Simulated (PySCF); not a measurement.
# A series of derivatives of CC(C)(C)[SiH3]

Parent skeleton `[CH3:1][C:2]([CH3:3])([CH3:4])[SiH3:5]`; one hydrogen on atom 5 is replaced by X. Hydrogens on one atom are averaged.

[PySCF 2.14: geometry: PBE0-D3(BJ)/def2-SVP; GIAO PBE0/pcSseg-1 shieldings; averaged over atoms made equivalent by symmetry, fast rotation or ring inversion; one computed conformer; isolated molecule; no relativistic terms]

References, each an isolated molecule treated in the same way: ¹³C (σ = 184.41 ppm) and ²⁹Si (σ = 351.99 ppm) and ¹H (σ = 31.27 ppm) against TMS.

Parent (X = H): C1/C3/C4 29.3, C2 16.4, Si5 -43.1, H(C1)/H(C3)/H(C4) 1.05, H(Si5) 3.80 ppm. Effects are Δδ = δ(X) − δ(H), positive for deshielding.

Problem. Give Δδ (ppm) for X = CH=NMe, OiPr, CH2NH2.

Solution. 
```csv
X,SMILES,C1/C3/C4,C2,Si5,H(C1)/H(C3)/H(C4),H(Si5)
CH=NMe,C/N=C\[SiH2]C(C)(C)C,-1.0,-0.7,-9.4,+0.07,+0.47
OiPr,CC(C)O[SiH2]C(C)(C)C,-3.1,+1.1,+38.9,-0.06,+0.82
CH2NH2,CC(C)(C)[SiH2]CN,-0.6,+1.4,+22.7,+0.11,+0.02
```

Problem. Which position responds most, and to which substituents?

Solution. Si5: from -9.4 ppm with CH=NMe to +38.9 ppm with OiPr.

Time and hardware: 4 timed runs behind this (PBE0/pcSseg-1 NMR shielding; inputs of 17 to 27 atoms) took 24 s to 1.9 min of wall time each, on one thread of Arm Neoverse N1 (where recorded). Some hosts were shared, so the times are rough.
